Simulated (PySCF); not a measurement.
Isomers of C5H12OP2, mass 150.036 u with the commonest isotopes. Method used: PBE0/pcSseg-1 in PySCF (dipole) on a GFN2-xTB geometry, gas phase. One conformer each, none proved a minimum here; rigid rotors.

Task: Order these by rotational constant B, smallest first.
A. `[CH2:1]=[CH:2][P@@:3]([CH3:4])(=[O:5])[P:6]([CH3:7])[CH3:8]` with C1–C2–P3–C4 -127°, C2–P3–P6–C7 -77°
B. `[CH3:1][C:2](=[O:3])[CH2:4][P:5]([CH3:6])[CH2:7][PH2:8]` with C1–C2–C4–P5 -143°, C2–C4–P5–C6 173°, C4–P5–C7–P8 55°, P5–C7–P8–H 73° and 165°
C. `[CH2:1]=[CH:2][P@@:3](=[O:4])([CH2:5][CH3:6])[CH2:7][PH2:8]` with C1–C2–P3–O4 1°, C2–P3–C5–C6 -69°, C2–P3–C7–P8 -169°, P3–C7–P8–H -154° and -61°
D. `[CH3:1][P:2]1(=[O:3])[CH2:4][CH2:5][PH:6][CH2:7][CH2:8]1` with C1–P2–C4–C5 65°, P2–C4–C5–P6 65°, C4–C5–P6–C7 -70°, C5–P6–C7–C8 70°
E. `[CH3:1][P:2]([CH3:3])/[CH:4]=[CH:5]\[P@@H:6]([CH3:7])=[O:8]` with C1–P2–C4–C5 -160°, C4–C5–P6–C7 163°

Result: E (818.6 MHz), C (992.6 MHz), D (1079 MHz), A (1172 MHz), B (1280 MHz).

Task: Order these by rotational constant C, smallest first.
A. `[CH3:1][P:2]([CH3:3])/[CH:4]=[CH:5]\[P@@H:6]([CH3:7])=[O:8]` with C1–P2–C4–C5 -160°, C4–C5–P6–C7 163°
B. `[CH3:1][C:2](=[O:3])[CH2:4][P:5]([CH3:6])[CH2:7][PH2:8]` with C1–C2–C4–P5 -143°, C2–C4–P5–C6 173°, C4–P5–C7–P8 55°, P5–C7–P8–H 73° and 165°
C. `[CH3:1][P:2]1(=[O:3])[CH2:4][CH2:5][PH:6][CH2:7][CH2:8]1` with C1–P2–C4–C5 65°, P2–C4–C5–P6 65°, C4–C5–P6–C7 -70°, C5–P6–C7–C8 70°
D. `[CH2:1]=[CH:2][P@@:3](=[O:4])([CH2:5][CH3:6])[CH2:7][PH2:8]` with C1–C2–P3–O4 1°, C2–P3–C5–C6 -69°, C2–P3–C7–P8 -169°, P3–C7–P8–H -154° and -61°

Result: A (736.1 MHz), B (768.8 MHz), D (803.2 MHz), C (974.5 MHz).

Task: Order these by dipole moment, largest first.
A. `[CH3:1][P:2]1(=[O:3])[CH2:4][CH2:5][PH:6][CH2:7][CH2:8]1` with C1–P2–C4–C5 65°, P2–C4–C5–P6 65°, C4–C5–P6–C7 -70°, C5–P6–C7–C8 70°
B. `[CH3:1][P:2]([CH3:3])/[CH:4]=[CH:5]\[P@@H:6]([CH3:7])=[O:8]` with C1–P2–C4–C5 -160°, C4–C5–P6–C7 163°
C. `[CH3:1][C:2](=[O:3])[CH2:4][P:5]([CH3:6])[CH2:7][PH2:8]` with C1–C2–C4–P5 -143°, C2–C4–P5–C6 173°, C4–P5–C7–P8 55°, P5–C7–P8–H 73° and 165°
D. `[CH2:1]=[CH:2][P@@:3]([CH3:4])(=[O:5])[P:6]([CH3:7])[CH3:8]` with C1–C2–P3–C4 -127°, C2–P3–P6–C7 -77°

Result: A (4.49 D), B (3.65 D), C (3.37 D), D (2.20 D).

```csv
SMILES,point group,Ia (u·Å²),Ib (u·Å²),Ic (u·Å²),κ,μa (D),μb (D),μc (D)
CC(=O)CP(C)CP,C1,327.65,394.77,657.38,0.32,0.04,2.92,1.67
CP(C)/C=C\[P@@H](C)=O,C1,167.74,617.35,686.59,-0.93,0.84,3.54,0.32
C=C[P@@](=O)(CC)CP,C1,256.03,509.15,629.21,-0.68,0.68,0.66,3.25
CP1(=O)CCPCC1,Cs,210.37,468.45,518.60,-0.85,2.74,0.00,3.55
C=C[P@@](C)(=O)P(C)C,C1,259.93,431.35,527.17,-0.57,0.04,0.15,2.20
```

Time and hardware: 5 timed runs behind this (PBE0/pcSseg-1 NMR shielding; inputs of 20 atoms) took 35 to 42 s of wall time each (median 39 s), on one thread of various Arm Neoverse and Intel Xeon processors (where recorded). Some hosts were shared with other jobs.
